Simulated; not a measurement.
Task: Po VI, 79 electrons, occupied as [Kr] 4d10 4f14 5s2 5p(1/2: 2, 3/2: 3) 5d10 6s2 (not the ground configuration). Calculated with a radial shooting solver on a logarithmic mesh with Libxc functionals: Dirac Kohn-Sham, relativistic LDA (MacDonald-Vosko exchange, VWN5 correlation), spin-unpolarised, spherical densities, finite nucleus; Fermi nuclear charge, rms radius 5.5628 fm. Some entries of the table are withheld. Estimate them.

| orbital | occ. | eigenvalue (eV) | <r^2> (bohr^2) | <r> (bohr) |
|---|---|---|---|---|
| 1s1/2 | 2 | (1) | 0.0003389 | 0.01562 |
| 2s1/2 | 2 | -16735.87 | 0.005062 | 0.06496 |
| 2p1/2 | 2 | (2) | 0.003545 | 0.05314 |
| 2p3/2 | 4 | (3) | 0.004720 | 0.06226 |
| 3s1/2 | 2 | -4112.059 | 0.03273 | 0.1688 |
| 3p1/2 | 2 | -3824.587 | 0.02963 | 0.1592 |
| 3p3/2 | 4 | -3280.015 | 0.03590 | 0.1758 |
| 3d3/2 | 4 | (4) | (5) | 0.1523 |
| 3d5/2 | 6 | (6) | (7) | 0.1574 |
| 4s1/2 | 2 | -1004.054 | 0.1557 | 0.3712 |
| 4p1/2 | 2 | -877.7812 | 0.1571 | 0.3713 |
| 4p3/2 | 4 | -742.2870 | 0.1875 | 0.4062 |
| 4d3/2 | 4 | -535.5997 | 0.1925 | (8) |
| 4d5/2 | 6 | -510.1560 | 0.2028 | (9) |
| 4f5/2 | 6 | -240.0007 | 0.2152 | 0.4253 |
| 4f7/2 | 8 | -234.0100 | 0.2211 | 0.4313 |
| 5s1/2 | 2 | -232.1725 | 0.7291 | 0.8071 |
| 5p1/2 | 2 | -187.0686 | 0.8189 | 0.8532 |
| 5p3/2 | 3 | -159.3327 | 0.9867 | 0.9367 |
| 5d3/2 | 4 | -94.4110 | 1.398 | 1.107 |
| 5d5/2 | 6 | -90.6397 | 1.481 | 1.140 |
| 6s1/2 | 2 | (10) | 3.613 | 1.804 |

Result: 
(1) 1s1/2 eigenvalue (eV): -92410.19
(2) 2p1/2 eigenvalue (eV): -16108.68
(3) 2p3/2 eigenvalue (eV): -13687.63
(4) 3d3/2 eigenvalue (eV): -2805.128
(5) 3d3/2 <r^2> (bohr^2): 0.02724
(6) 3d5/2 eigenvalue (eV): -2689.388
(7) 3d5/2 <r^2> (bohr^2): 0.02893
(8) 4d3/2 <r> (bohr): 0.4083
(9) 4d5/2 <r> (bohr): 0.4193
(10) 6s1/2 eigenvalue (eV): -68.1538

Timing: the calculation behind this took 0.2 s (wall time) on one thread (processor not recorded).
